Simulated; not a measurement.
The numbers below are computed, except where a source is named.
Ge I, configuration [Ar] 3d9.75 4s2 4p2 5s0.25 (fractional occupations, a model configuration). Level of theory: scalar-relativistic Kohn-Sham, PBEsol, spin-unpolarised, spherical densities, finite nucleus; Fermi nuclear charge, rms radius 4.0742 fm (a radial shooting solver on a logarithmic mesh with Libxc functionals).

Normalised radial functions P(r) = r R(r), r in bohr:

```
   r/bohr * 3p, o 4p (the largest magnitude, 1.31, reaches the edge; | marks zero, & curves that meet)
 0.004662                             &
 0.006319                             &
 0.008633                             o*
  0.01179                             o*
  0.01598                             o *
  0.02184                             |o *
  0.02983                             |o  *
  0.04075                             |o     *
  0.05523                             | o       *
  0.07546                             |  o         *
   0.1031                             |  o           *
   0.1408                             |  o         *
   0.1909                             |o     *
   0.2607                        *   o|
   0.3562          *              o   |
   0.4866  *                     o    |
   0.6595   *                      o  |
    0.901            *                | o
    1.231                     *       |       o
    1.668                          *  |           o
    2.279                             *            o
    3.114                             *          o
    4.254                             *      o
    5.765                             *  o
    7.876                             *o
    10.76                             &
     14.7                             &
    19.92                             &
    27.22                             &
```

3p: eigenvalue -119.17 eV, 1 radial node at r = 0.231 bohr, <r> = 0.646 bohr, 90 % of the charge inside 0.992 bohr. 4p: eigenvalue -5.075 eV, 2 radial nodes at r = 0.225, 0.817 bohr, <r> = 2.73 bohr, 90 % of the charge inside 4.26 bohr.

The run behind this took 0.15 s of wall time on one thread (processor not recorded).
